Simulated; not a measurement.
Reaction (redistribution): `CB([SeH])[SeH]` + `N=[C](N)[GeH3]` → `C[B]([GeH3])[SeH]` + `N=C(N)[SeH]`

Isolated molecules relaxed with PBE0-D4/def2-TZVP; ΔE leaves out vibrations. CCSD(T)/CBS is the MP2 limit (def2-TZVPP, def2-QZVPP) plus CCSD(T) − MP2 in def2-TZVPP, frozen cores. DFT in def2-TZVPP. For Ge, Se outer-core shells are correlated without core-valence functions, which leaves a few kJ/mol of doubt a bond. Scalar relativity is left out up to krypton. One conformer a species, not always the lowest.

```tsv
species	r2SCAN-D4 energy (Eh)
`CB([SeH])[SeH]`	-4869.09313
`N=[C](N)[GeH3]`	-2228.17030
`C[B]([GeH3])[SeH]`	-4545.70427
`N=C(N)[SeH]`	-2551.53424
```

(1) Work out ΔE.

Largest T1 diagnostic among the species: 0.013.

Results:

(1) ΔE = (-4545.70427) + (-2551.53424) − (-4869.09313) − (-2228.17030) = 0.02492 Eh = +65.4 kJ/mol. CCSD(T)/CBS gives +72.8 kJ/mol.

From PBE to PBE0 (25 % exact exchange), in def2-TZVPP and without D4, ΔE moves by +6.0 kJ/mol. In def2-TZVPP, CCSD(T) changes the Hartree–Fock value by −8.8 kJ/mol (the triples alone add −1.7 kJ/mol) and MP2 changes it by −5.0 kJ/mol.

Wall times of runs on species here (8 to 11 atoms): PBE0-D4/def2-TZVPP single point (4 runs), 2.6 to 6 s each on 2 to 4 threads; PBE0-D4/def2-TZVP vibrational analysis, 2.5 min on 2 threads. They ran on AMD EPYC 7R13 or Arm Neoverse V1. The hosts were shared, and the program was a development build.
